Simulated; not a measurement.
Reactions of CH8OSSi2 (`C[Si](O)([SiH3])S`).

Program: an electronic-structure code. Geometries: PBE0-D4/def2-TZVP. ΔE: electronic, gas phase. CBS: MP2 limit from def2 TZ/QZ plus the TZ coupled-cluster correction, frozen cores. This one scheme is used for every species. For As, Ga outer-core shells are correlated without core-valence functions, which leaves a few kJ/mol of doubt a bond. Scalar relativity is left out up to krypton. One conformer a species, not always the lowest.

Question: Order these by ΔE at CCSD(T)/CBS, lowest first. (An estimate is asked.)
A. `C[Si](O)([SiH3])S` + `[OH][AlH2]` → `[AlH2][O][SiH3]` + `C[SiH](O)S`
B. `C[Si](O)([SiH3])S` + `B[SiH](O)F` → `B[SiH](F)OC` + `O[SiH]([SiH3])S`
C. `C[Si](O)([SiH3])S` + `C=C([SiH3])S` → `C=C(S)[SiH2][SiH3]` + `C[SiH](O)S`
D. `C[Si](O)([SiH3])S` + `C[O][Ga]([OH])[O]C` → `C[O][Ga]([O]C)[O]C` + `O[SiH]([SiH3])S`
E. `C[Si](O)([SiH3])S` + `O[SiH](O)S` → `O[SiH](O)S[SiH3]` + `C[SiH](O)S`
F. `C[Si](O)([SiH3])S` + `C1[SiH2][AsH]1` → `[SiH3][As]1C[SiH2]1` + `C[SiH](O)S`

Answer: A (-111.5 kJ/mol), E (-69.0 kJ/mol), F (-46.0 kJ/mol), C (-7.7 kJ/mol), B (+108.8 kJ/mol), D (+118.2 kJ/mol).

Largest T1 diagnostic: 0.014, for `C[O][Ga]([OH])[O]C`.

Wall times of runs on species here: PBE0-D4/def2-TZVP vibrational analysis (12 runs), 22 s to 2.9 min each. They ran on 2 to 4 threads of various AMD EPYC, Arm Neoverse and Intel Xeon processors (where recorded), plus one NVIDIA H100 GPU for one of the runs. Some shared hosts and GPUs; development build.
